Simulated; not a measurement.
Ga IV, 28 electrons, occupied as [Ne] 3s2 3p4 3d10 4p2 (not the ground configuration). Calculated with a radial shooting solver on a logarithmic mesh with Libxc functionals: Dirac Kohn-Sham, PBE, spin-unpolarised, spherical densities, finite nucleus; open shells are shared between the two j in proportion to 2j + 1; Fermi nuclear charge, rms radius 3.9973 fm.

X-ray form factor f0, the Fourier transform of the density (f0(0) = 28):

sin(theta)/lambda (1/angstrom)  f0 (electrons)
0.05                                    27.650
0.1                                     26.692
0.15                                    25.336
0.2                                     23.803
0.25                                    22.242
0.3                                     20.722
0.4                                     17.861
0.5                                     15.274
0.6                                     13.032
0.8                                      9.744
1                                        7.806
1.25                                     6.457
1.5                                      5.589
2                                        4.187

The run behind this needed 0.1 s of wall time on one thread (processor not recorded).
